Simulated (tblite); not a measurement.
Parent: `[CH3:1][CH2:2][P:3]([CH3:4])[c:5]1[cH:6][cH:7][o:8][cH:9]1` with C1–C2–P3–C4 -49°, C2–P3–C5–C6 60°, C7H11OP.

Structures optimised with GFN2-xTB, isolated species. One conformer each, not checked by frequencies here.

```
coordinate of the parent    value
                   C1–C2  1.522 Å
                   C2–P3  1.869 Å
                   P3–C4  1.852 Å
                   P3–C5  1.815 Å
                   C5–C6  1.426 Å
                   C6–C7  1.357 Å
                   C7–O8  1.344 Å
                   O8–C9  1.344 Å
                   C5–C9  1.366 Å
                C1–C2–P3   116.9°
                C2–P3–C4   100.3°
                C2–P3–C5    98.4°
                C4–P3–C5    98.9°
                P3–C5–C6   125.7°
                P3–C5–C9   129.0°
                C6–C5–C9   105.1°
                C5–C6–C7   106.2°
                C6–C7–O8   110.7°
                C7–O8–C9   107.0°
                C5–C9–O8   111.0°
```

Task: In one relative the bonds that all share with the parent change as follows (parent's numbers): C1–C2 0.000, C2–P3 +0.001, P3–C4 +0.002, P3–C5 +0.002, C5–C6 0.000, C6–C7 0.000, C7–O8 +0.001, O8–C9 -0.003, C5–C9 -0.001 Å. Which is it?
A. `[CH:1]#[C:2][P:3]([CH2:4][CH3:5])[c:6]1[cH:7][cH:8][o:9][cH:10]1` with C2–P3–C4–C5 73°, C2–P3–C6–C7 175°
B. `[CH3:1][CH2:2][P:3]([CH2:4][SiH3:5])[c:6]1[cH:7][cH:8][o:9][cH:10]1` with C1–C2–P3–C4 76°, C2–P3–C4–Si5 165°, C2–P3–C6–C7 -57°

Result: B. The changes in all of them (Å):

```csv
SMILES,C1–C2,C2–P3,P3–C4,P3–C5,C5–C6,C6–C7,C7–O8,O8–C9,C5–C9
C#CP(CC)c1ccoc1,0.000,+0.006,-0.083,+0.003,-0.001,0.000,0.000,-0.002,0.000
CCP(C[SiH3])c1ccoc1,0.000,+0.001,+0.002,+0.002,0.000,0.000,+0.001,-0.003,-0.001
```

Atoms are paired thus: C#CP(CC)c1ccoc1: C1 = C5, C2 = C4, P3 = P3, C4 = C2, C5 = C6, C6 = C7, C7 = C8, O8 = O9, C9 = C10; CCP(C[SiH3])c1ccoc1: C1 = C1, C2 = C2, P3 = P3, C4 = C4, C5 = C6, C6 = C7, C7 = C8, O8 = O9, C9 = C10.

The numbers are calculated, not measured.

Run times: 3 timed runs behind this (GFN2-xTB geometry optimisation; inputs of 19 to 23 atoms) needed 0.81 to 2.5 s of wall time each, on one thread of various AMD EPYC, Arm Neoverse and Intel Xeon processors. The hosts were shared, so the times are rough.
